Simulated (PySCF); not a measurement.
**What settings do to a single point of [Ho(H2O)4]3+**

The sound run of [Ho(H2O)4]3+ (singlet in the valence; each metal's 4f electrons, 10 of them, lie in its core potential, out of spins and levels) uses PySCF 2.14.0, RKS TPSS, Ho lcecp-1-SVP with ECP56, O def2-SVP, H def2-SVP; non-relativistic Hamiltonian with scalar-relativistic core potentials where named; density fitting; no spin-orbit coupling, grid (50, 194), threshold 1e-8 Eh and 55 cycles, at the relaxed geometry:

```xyz
13

Ho    0.0000    0.0000    0.0000
O     1.3492    1.3244    1.2574
H     2.1603    1.0660    1.7702
H     1.2757    2.3025    1.4189
O    -1.3491   -1.2574    1.3244
H    -1.2755   -1.4191    2.3025
H    -2.1606   -1.7699    1.0660
O     1.3492   -1.3244   -1.2574
H     1.2757   -2.3025   -1.4189
H     2.1603   -1.0660   -1.7702
O    -1.3491    1.2574   -1.3244
H    -2.1606    1.7699   -1.0660
H    -1.2755    1.4191   -2.3025
```

There Ho1 has a Mulliken charge of 1.64 e and the dipole about the centre of mass is 0.00 D. Each run below changes one thing and starts from free metal ions and neutral atoms unless it says otherwise; with 55 cycles, smearing, a level shift and second-order steps follow where DIIS fails, and their cycles count. Energy shifts count from the sound run. On f atoms grids over 110 angular points are at least (60, 302).

```csv
change,outcome,cycles,energy shift (eV),largest force component (eV/Å),charge on Ho1 (e),dipole about the centre of mass (D)
"start from the bare core Hamiltonian, limit 63 cycles",converged,13,0.0000,0.01,1.64,0.00
"grid (99, 590)",converged,10,-0.0032,0.01,1.64,0.00
```

**Question.** One further run converged with energy shift (eV) 0.63, largest force component (eV/Å) 1.87, charge on Ho1 (e) 1.71, dipole about the centre of mass (D) 0.00. Which change was it?
A. spin (2S) set to 3, limit 100 cycles
B. all coordinates × 1.05
C. threshold 1e-06

**Answer.** B.

**Question.** And the other changes listed?

**Answer.** 
```tsv
change	outcome	cycles	energy shift (eV)	largest force component (eV/Å)	charge on Ho1 (e)	dipole about the centre of mass (D)
spin (2S) set to 3, limit 100 cycles	refused	–	–	–	–	–
threshold 1e-06	converged	8	0.0000	0.00	1.64	0.00
```

Forces carry noise of the integration grid, about 0.01 to 0.03 eV/Å.

No frequency check is given that shows the relaxed geometry to be a minimum. An lcecp potential fixes the number of 4f electrons, so in runs with it no electron can move into or out of that shell.

Timing: 6 of the runs behind this (PySCF; inputs of 13 atoms) took 11 s to 3 min of wall time each (median 27 s), on 2 threads of Arm Neoverse V1. The hosts were shared with other jobs, which can slow a run.
